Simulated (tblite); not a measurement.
Parent: `[CH2:1]=[CH:2][Si@@H:3]1[O:4][CH2:5][CH2:6][S:7]1` with C1–C2–Si3–O4 7°, C2–Si3–O4–C5 -135°, Si3–O4–C5–C6 39°, O4–C5–C6–S7 -45°, C5–C6–S7–Si3 29°, C4H8OSSi.

The geometries are computed with GFN2-xTB (gas phase). One conformer each, not checked by frequencies here.

```csv
coordinate of the parent,value
C1=C2,1.325 Å
C2–Si3,1.874 Å
Si3–O4,1.630 Å
O4–C5,1.399 Å
C5–C6,1.521 Å
C6–S7,1.824 Å
Si3–S7,2.161 Å
C1–C2–Si3,124.9°
C2–Si3–O4,109.4°
C2–Si3–S7,115.4°
O4–Si3–S7,96.8°
Si3–O4–C5,117.5°
O4–C5–C6,110.3°
C5–C6–S7,108.5°
Si3–S7–C6,90.6°
```

How does the shared frame change in `[CH3:1]/[CH:2]=[CH:3]/[Si@@H:4]1[O:5][CH2:6][CH2:7][S:8]1` with C2–C3–Si4–O5 130°, C3–Si4–O5–C6 -114°, Si4–O5–C6–C7 -29°, O5–C6–C7–S8 44°, C6–C7–S8–Si4 -35°, C5H10OSSi? Atoms pair as C1 = C2, C2 = C3, Si3 = Si4, O4 = O5, C5 = C6, C6 = C7, S7 = S8 (parent first).

```
   parent   relative  value in the relative  change
    C1=C2      C2=C3                1.328 Å  +0.003
   C2–Si3     C3–Si4                1.868 Å  -0.006
   Si3–O4     Si4–O5                1.634 Å  +0.004
    O4–C5      O5–C6                1.400 Å  +0.001
    C5–C6      C6–C7                1.521 Å   0.000
    C6–S7      C7–S8                1.821 Å  -0.003
   Si3–S7     Si4–S8                2.156 Å  -0.005
C1–C2–Si3  C2–C3–Si4                 124.9°     0.0
C2–Si3–O4  C3–Si4–O5                 114.4°    +5.0
C2–Si3–S7  C3–Si4–S8                 111.4°    -4.0
O4–Si3–S7  O5–Si4–S8                  97.0°    +0.2
Si3–O4–C5  Si4–O5–C6                 118.3°    +0.8
 O4–C5–C6   O5–C6–C7                 110.7°    +0.4
 C5–C6–S7   C6–C7–S8                 108.4°    -0.1
Si3–S7–C6  Si4–S8–C7                  89.4°    -1.2
```

Of the parent's bonds, C2–Si3 and Si3–S7 change most and about equally (-0.006 to -0.005 Å). Bonds of the relative outside the shared frame: C1–C2 1.489 Å. Point group C1 → C1.

How does the shared frame change in `[CH3:1][S:2]/[CH:3]=[CH:4]/[Si@@H:5]1[O:6][CH2:7][CH2:8][S:9]1` with C1–S2–C3–C4 178°, C3–C4–Si5–O6 -149°, C4–Si5–O6–C7 -137°, Si5–O6–C7–C8 40°, O6–C7–C8–S9 -45°, C7–C8–S9–Si5 28°, C5H10OS2Si? Atoms pair as C1 = C3, C2 = C4, Si3 = Si5, O4 = O6, C5 = C7, C6 = C8, S7 = S9 (parent first).

| parent | relative | value in the relative | change |
| --- | --- | --- | --- |
| C1=C2 | C3=C4 | 1.330 Å | +0.005 |
| C2–Si3 | C4–Si5 | 1.860 Å | -0.014 |
| Si3–O4 | Si5–O6 | 1.629 Å | -0.001 |
| O4–C5 | O6–C7 | 1.397 Å | -0.002 |
| C5–C6 | C7–C8 | 1.521 Å | 0.000 |
| C6–S7 | C8–S9 | 1.824 Å | 0.000 |
| Si3–S7 | Si5–S9 | 2.161 Å | 0.000 |
| C1–C2–Si3 | C3–C4–Si5 | 121.9° | -3.0 |
| C2–Si3–O4 | C4–Si5–O6 | 108.4° | -1.0 |
| C2–Si3–S7 | C4–Si5–S9 | 116.5° | +1.1 |
| O4–Si3–S7 | O6–Si5–S9 | 96.8° | 0.0 |
| Si3–O4–C5 | Si5–O6–C7 | 117.2° | -0.3 |
| O4–C5–C6 | O6–C7–C8 | 110.3° | 0.0 |
| C5–C6–S7 | C7–C8–S9 | 108.6° | +0.1 |
| Si3–S7–C6 | Si5–S9–C8 | 90.6° | 0.0 |

Of the parent's bonds, C2–Si3 changes most (-0.014 Å). Bonds of the relative outside the shared frame: C1–S2 1.819, S2–C3 1.746 Å. Point group C1 → C1.

How does the shared frame change in `[OH:1][CH2:2]/[CH:3]=[CH:4]/[Si@H:5]1[O:6][CH2:7][CH2:8][S:9]1` with H–O1–C2–C3 55°, O1–C2–C3–C4 5°, C3–C4–Si5–O6 144°, C4–Si5–O6–C7 138°, Si5–O6–C7–C8 -40°, O6–C7–C8–S9 45°, C7–C8–S9–Si5 -28°, C5H10O2SSi? Atoms pair as C1 = C3, C2 = C4, Si3 = Si5, O4 = O6, C5 = C7, C6 = C8, S7 = S9 (parent first).

| parent | relative | value in the relative | change |
| --- | --- | --- | --- |
| C1=C2 | C3=C4 | 1.326 Å | +0.001 |
| C2–Si3 | C4–Si5 | 1.865 Å | -0.009 |
| Si3–O4 | Si5–O6 | 1.631 Å | +0.001 |
| O4–C5 | O6–C7 | 1.398 Å | -0.001 |
| C5–C6 | C7–C8 | 1.521 Å | 0.000 |
| C6–S7 | C8–S9 | 1.824 Å | 0.000 |
| Si3–S7 | Si5–S9 | 2.159 Å | -0.002 |
| C1–C2–Si3 | C3–C4–Si5 | 123.2° | -1.7 |
| C2–Si3–O4 | C4–Si5–O6 | 107.7° | -1.7 |
| C2–Si3–S7 | C4–Si5–S9 | 116.3° | +0.9 |
| O4–Si3–S7 | O6–Si5–S9 | 96.9° | +0.1 |
| Si3–O4–C5 | Si5–O6–C7 | 117.0° | -0.5 |
| O4–C5–C6 | O6–C7–C8 | 110.1° | -0.2 |
| C5–C6–S7 | C7–C8–S9 | 108.7° | +0.2 |
| Si3–S7–C6 | Si5–S9–C8 | 90.7° | +0.1 |

Of the parent's bonds, C2–Si3 changes most (-0.009 Å). Bonds of the relative outside the shared frame: O1–C2 1.402, C2–C3 1.501 Å. Point group C1 → C1.

How does the shared frame change in `[CH3:1][C:2]#[C:3]/[CH:4]=[CH:5]\[Si@H:6]1[O:7][CH2:8][CH2:9][S:10]1` with C4–C5–Si6–O7 162°, C5–Si6–O7–C8 139°, Si6–O7–C8–C9 -41°, O7–C8–C9–S10 45°, C8–C9–S10–Si6 -27°, C7H10OSSi? Atoms pair as C1 = C4, C2 = C5, Si3 = Si6, O4 = O7, C5 = C8, C6 = C9, S7 = S10 (parent first).

```tsv
parent	relative	value in the relative	change
C1=C2	C4=C5	1.336 Å	+0.011
C2–Si3	C5–Si6	1.864 Å	-0.010
Si3–O4	Si6–O7	1.634 Å	+0.004
O4–C5	O7–C8	1.395 Å	-0.004
C5–C6	C8–C9	1.521 Å	0.000
C6–S7	C9–S10	1.824 Å	0.000
Si3–S7	Si6–S10	2.163 Å	+0.002
C1–C2–Si3	C4–C5–Si6	123.1°	-1.8
C2–Si3–O4	C5–Si6–O7	106.8°	-2.6
C2–Si3–S7	C5–Si6–S10	116.7°	+1.3
O4–Si3–S7	O7–Si6–S10	96.8°	0.0
Si3–O4–C5	Si6–O7–C8	116.9°	-0.6
O4–C5–C6	O7–C8–C9	110.1°	-0.2
C5–C6–S7	C8–C9–S10	108.7°	+0.2
Si3–S7–C6	Si6–S10–C9	90.6°	0.0
```

Of the parent's bonds, C1–C2 and C2–Si3 change most and about equally (-0.010 to +0.011 Å). Bonds of the relative outside the shared frame: C1–C2 1.443, C2≡C3 1.204, C3–C4 1.405 Å. Point group C1 → C1.

Timing: 5 timed runs behind this (GFN2-xTB geometry optimisation; inputs of 15 to 20 atoms) took 1.3 to 2.8 s of wall time each (median 1.8 s), on one thread of Arm Neoverse N1. The hosts were shared with other jobs, which can slow a run.
